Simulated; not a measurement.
Species: Fr. Configuration: [Rn] 5f0.5 6d0.5 (fractional occupations, a model configuration). Method: Dirac Kohn-Sham, LDA (Slater exchange, Perdew-Wang correlation), spin-unpolarised, spherical densities, point nucleus; open shells fill j = l - 1/2 first; computed with a radial shooting solver on a logarithmic mesh with Libxc functionals.

Normalised radial functions P(r) = r R(r) (large component), r in bohr:

r	6p1/2	6p3/2
0.001473	0.0096	0.0016
0.001771	0.0116	0.0023
0.002146	0.0141	0.0033
0.002579	0.0171	0.0045
0.003125	0.0210	0.0064
0.003757	0.0257	0.0088
0.004552	0.0318	0.0122
0.005471	0.0390	0.0166
0.006577	0.0477	0.0223
0.007969	0.0587	0.0301
0.009579	0.0711	0.0397
0.01161	0.0858	0.0520
0.01395	0.1010	0.0660
0.01677	0.1163	0.0817
0.02032	0.1301	0.0987
0.02442	0.1385	0.1136
0.02959	0.1378	0.1240
0.03557	0.1234	0.1246
0.04276	0.0914	0.1110
0.05181	0.0371	0.0771
0.06227	-0.0318	0.0243
0.07546	-0.1101	-0.0466
0.0907	-0.1713	-0.1161
0.1099	-0.1940	-0.1664
0.1321	-0.1539	-0.1678
0.1588	-0.0489	-0.1072
0.1924	0.1029	0.0148
0.2313	0.2312	0.1490
0.2802	0.2735	0.2404
0.3368	0.1830	0.2235
0.4049	-0.0190	0.0890
0.4906	-0.2610	-0.1279
0.5897	-0.4064	-0.3134
0.7145	-0.3726	-0.3780
0.8588	-0.1502	-0.2658
1.041	0.2011	0.0036
1.251	0.5313	0.3181
1.503	0.7513	0.5852
1.822	0.8130	0.7371
2.19	0.7274	0.7414
2.653	0.5491	0.6289
3.189	0.3600	0.4635
3.834	0.2019	0.2957
4.645	0.0919	0.1568
5.583	0.0355	0.0717
6.765	0.0103	0.0257
8.132	0.0024	0.0076
9.775	0.0004	0.0017
11.84	0.0000	0.0002
14.24	0.0000	0.0000
17.25	0.0000	0.0000
20.73	0.0000	0.0000
25.12	0.0000	0.0000
30.2	0.0000	0.0000
36.3	0.0000	0.0000
43.98	0.0000	0.0000
52.87	0.0000	0.0000
64.06	0.0000	0.0000
77	0.0000	0.0000

6p1/2: eigenvalue -17.527 eV, 4 radial nodes at r = 0.0574, 0.169, 0.399, 0.936 bohr, <r> = 2.05 bohr, 90 % of the charge inside 3.00 bohr. 6p3/2: eigenvalue -12.891 eV, 4 radial nodes at r = 0.0667, 0.189, 0.440, 1.04 bohr, <r> = 2.35 bohr, 90 % of the charge inside 3.45 bohr.

Timing: the calculation behind this took 0.35 s of wall time on one thread (processor not recorded).
